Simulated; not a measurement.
The plutonium ion Pu46+, configuration [Kr] 4d10 4f2.

All-electron calculation, scalar-relativistic Kohn-Sham, r2SCAN, spin-polarised, spherical densities, finite nucleus; open shells are filled with parallel spins first (spin-orbit coupling, left out, can overturn this in heavy ions); meta-GGA in the generalised Kohn-Sham scheme; Fermi nuclear charge, rms radius 5.8948 fm. Program: a radial shooting solver on a logarithmic mesh with Libxc functionals.

Energy parts (hartree):
| part | energy |
|---|---|
| total | -28191.9854 |
| kinetic | 33653.6353 |
| electron-nucleus | -67857.8444 |
| Hartree | 6417.1359 |
| exchange-correlation | -404.9122 |

Orbitals (lengths in bohr, moments of r in powers of bohr; r(90%) holds 90 % of the orbital's charge):
1s up: occ. 1; eigenvalue (hartree) -4571.319; r(90%) 0.0245; <r^2> 0.0002464
1s down: occ. 1; eigenvalue (hartree) -4571.320; r(90%) 0.0245; <r^2> 0.0002464
2s up: occ. 1; eigenvalue (hartree) -925.2133; r(90%) 0.0868; <r^2> 0.003668
2s down: occ. 1; eigenvalue (hartree) -925.2104; r(90%) 0.0868; <r^2> 0.003668
2p up: occ. 3; eigenvalue (hartree) -776.5630; r(90%) 0.0851; <r^2> 0.003317
2p down: occ. 3; eigenvalue (hartree) -776.5591; r(90%) 0.0851; <r^2> 0.003317
3s up: occ. 1; eigenvalue (hartree) -291.7926; r(90%) 0.209; <r^2> 0.02321
3s down: occ. 1; eigenvalue (hartree) -291.6094; r(90%) 0.209; <r^2> 0.02318
3p up: occ. 3; eigenvalue (hartree) -250.4238; r(90%) 0.219; <r^2> 0.02497
3p down: occ. 3; eigenvalue (hartree) -250.2284; r(90%) 0.219; <r^2> 0.02494
3d up: occ. 5; eigenvalue (hartree) -215.9902; r(90%) 0.206; <r^2> 0.02076
3d down: occ. 5; eigenvalue (hartree) -215.8394; r(90%) 0.206; <r^2> 0.02073
4s up: occ. 1; eigenvalue (hartree) -124.6372; r(90%) 0.417; <r^2> 0.09713
4s down: occ. 1; eigenvalue (hartree) -124.3974; r(90%) 0.417; <r^2> 0.09729
4p up: occ. 3; eigenvalue (hartree) -110.0411; r(90%) 0.445; <r^2> 0.1094
4p down: occ. 3; eigenvalue (hartree) -109.8228; r(90%) 0.445; <r^2> 0.1096
4d up: occ. 5; eigenvalue (hartree) -96.41776; r(90%) 0.455; <r^2> 0.1116
4d down: occ. 5; eigenvalue (hartree) -96.19165; r(90%) 0.456; <r^2> 0.1118
4f up: occ. 2; eigenvalue (hartree) -83.64955; r(90%) 0.431; <r^2> 0.09515
4f down: occ. 0; eigenvalue (hartree) -83.36597; r(90%) 0.432; <r^2> 0.09543

The highest occupied level is 4f up at -2276.2 eV. For comparison, the ionisation energy in NIST's Atomic Spectra Database is 2310 eV (theoretical). In exact Kohn-Sham theory the highest level is minus the ionisation energy; the functional's error, spin-orbit coupling or QED terms that a run lacks, the filling of open shells and the uncertainty of a tabulated value can all part the two. The spin density at the nucleus is -35.6 e/bohr^3 (1s 0.1, 2s -9.5, 3s -145.3, 4s 119.2).

Time and hardware: the calculation behind this took 0.18 s of wall time on one thread (processor not recorded).
